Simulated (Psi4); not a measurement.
H4AlClSi, singlet, geometry from GFN2-xTB (such geometries of metal compounds can be far from the true shape).

Here is a job for Psi4.
```
memory 2 GB

molecule {
0 1
Al   -0.47615046   -0.51840736    0.07675806
Cl    1.17009849   -1.21697860    1.03021898
H    -1.64783597   -1.55140011    0.13725252
Si   -0.70401589    1.61029714   -1.04796356
H    -1.56219610    2.60295777   -0.36892005
H    -1.24289085    1.54530159   -2.42101393
H     0.60742708    2.28691287   -1.18740616
}

set {
  basis def2-svp
  freeze_core true
}

energy('mp4')
print_variables()
```

Problem. Give the total energy at the level MP4/def2-SVP run with Psi4.

Solution. -992.7704 Eh

Problem. What MP2 correlation energy does MP4/def2-SVP give?

Solution. -0.2967 Eh

Problem. What is the computed nuclear repulsion energy (MP4/def2-SVP)?

Solution. 166.8188 Eh

Problem. What number of basis functions does MP4/def2-SVP give?

Solution. 74
